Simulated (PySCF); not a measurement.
Molecule: `CCCCOC=C`, C$_{6}$H$_{12}$O.

Geometry:
| atom | x (Å) | y (Å) | z (Å) |
| --- | --- | --- | --- |
| C1 | 4.358 | 0.337 | -0.241 |
| C2 | 3.714 | -0.611 | 0.451 |
| O3 | 2.394 | -0.747 | 0.641 |
| C4 | 1.545 | 0.212 | 0.057 |
| C5 | 0.115 | -0.128 | 0.409 |
| C6 | -0.889 | 0.852 | -0.182 |
| C7 | -2.329 | 0.517 | 0.169 |
| H8 | 3.852 | 1.153 | -0.759 |
| H9 | 5.446 | 0.299 | -0.294 |
| H10 | 4.255 | -1.416 | 0.958 |
| H11 | 1.688 | 0.220 | -1.041 |
| H12 | 1.810 | 1.222 | 0.424 |
| H13 | -0.102 | -1.151 | 0.058 |
| H14 | 0.019 | -0.152 | 1.508 |
| H15 | -0.652 | 1.873 | 0.166 |
| H16 | -0.772 | 0.877 | -1.280 |
| H17 | -3.032 | 1.239 | -0.272 |
| H18 | -2.606 | -0.485 | -0.197 |
| H19 | -2.485 | 0.523 | 1.259 |

Geometry PBE0-D3(BJ)/def2-SVP throughout; GIAO in PySCF, gas phase, one conformer, non-relativistic; equivalent atoms averaged; functional PBE0.

For orientation, def2-TZVP gives these shifts δ (against TMS, H2O at the same level): C2 158.4, C1 85.0, C4 68.8, C6 22.4, O3 142.5, H8 4.04, H11/H12 3.40, H13/H14 1.63, H15/H16 1.28 ppm.

A run gave: C2 157.1, C1 84.4, C4 67.0, C6 21.5, O3 137.5, H8 4.00, H11/H12 3.42, H13/H14 1.61, H15/H16 1.25 ppm (shifts δ (against TMS, H2O at the same level)).

Which basis set was used in that run?
A. STO-3G
B. 6-31G*
C. 6-311+G(2d,p)
D. pcSseg-0

Answers

C. C2 tells them apart best: 6-311+G(2d,p) gives 157.1, STO-3G gives 120.4, pcSseg-0 gives 165.6, 6-31G* gives 144.1 ppm.

Wall times with 19 atoms in the input: PBE0/STO-3G NMR shielding, 4.1 s; PBE0/pcSseg-0 NMR shielding, 10 s; PBE0/6-31G* NMR shielding, 12 s; PBE0/6-311+G(2d,p) NMR shielding, 37 s; PBE0/def2-TZVP NMR shielding, 70 s. They ran on one thread (processor not recorded). This isn't a like-for-like benchmark.
